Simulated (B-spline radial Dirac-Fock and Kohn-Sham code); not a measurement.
## Radiative decay of the 3d3/2 hole in Bk⁶⁺

System: Bk⁶⁺, configuration [Rn] 5f5.

The computed values come from a radial atomic solver: independent-particle rates on relativistic LDA orbitals of the hole state (multipoles up to L = 3, Coulomb Auger matrix elements, transition energies from Dirac-Fock).

```csv
line,multipole,energy (eV),rate (s⁻¹),share (%)
Mζ2 (M4-N2),E1,2787.2,1.54e+13,3.97
M4-N3,E1,3101.2,1.25e+12,0.322
Mβ (M4-N6),E1,3843.2,3.51e+14,90.3
M4-O2,E1,4030.0,3.75e+12,0.965
M4-O3,E1,4108.6,3.10e+11,0.0796
M4-P2,E1,4339.7,7.95e+11,0.205
M4-O6,E1,4362.4,1.61e+13,4.14
```

The listed lines hold 99.9 % of the radiative rate. The radiative width is 0.256 eV in the length form and 0.258 eV in the velocity form; the two differ because the transition energies are not eigenvalue differences of the potential that gave the orbitals.
